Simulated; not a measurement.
Reaction (formal exchange of groups at the Si–O bond): `[CH3][Ge][O][SiH3]` + `FB[SiH3]` → `FB[SiH2][SiH3]` + `[CH3][Ge][OH]`

Program: an electronic-structure code. Geometries: PBE0-D4/def2-TZVP. ΔE: electronic, gas phase. CCSD(T)/CBS is the MP2 limit (def2-TZVPP, def2-QZVPP) plus CCSD(T) − MP2 in def2-TZVPP, frozen cores. Functionals use def2-TZVPP. For Ge outer-core shells are correlated without core-valence functions, which leaves a few kJ/mol of doubt a bond. Scalar relativity is left out up to krypton. Each species was taken in one conformer, which may not be the lowest.

| level | ΔE (eV) |
| --- | --- |
| r2SCAN0-D4 | 0.88 |
| RPA@PBE/def2-TZVPP | 0.96 |
| HF/def2-QZVPP | 1.26 |
| CCSD/CBS(def2) | 0.97 |

**Question.** What does CCSD(T)/CBS give? (Estimate.)

**Answer.** The program gave: +0.93 eV. The listed levels differ from it by -0.05, 0.03, 0.33, 0.04 eV.

Largest T1 diagnostic among the species: 0.015.

Leaving LDA and LC-ωPBE aside and taking each functional with its dispersion term where it has one, the values, not all of them listed here, spread over 0.42 eV, from PBE-D4 to BHLYP-D4. From PBE to PBE0 (25 % exact exchange), in def2-TZVPP and without D4, ΔE moves by +0.10 eV. In def2-TZVPP, CCSD(T) changes the Hartree–Fock value by −0.30 eV (the triples alone add −0.04 eV) and MP2 changes it by −0.22 eV.

CCSD(T)/CBS has its own doubt, a few kJ/mol and more with outer-core shells, so smaller differences from it don't rank the levels.

Wall-clock times of runs on species here (7 to 10 atoms): PBE-D4/def2-TZVPP single point (4 runs), 1.2 to 4.9 s each; PBE0-D4/def2-TZVP vibrational analysis (4 runs), 35 s to 7.9 min each. They ran on 2 threads of Arm Neoverse V1 (where recorded). Some hosts were shared, and the program was a development build.
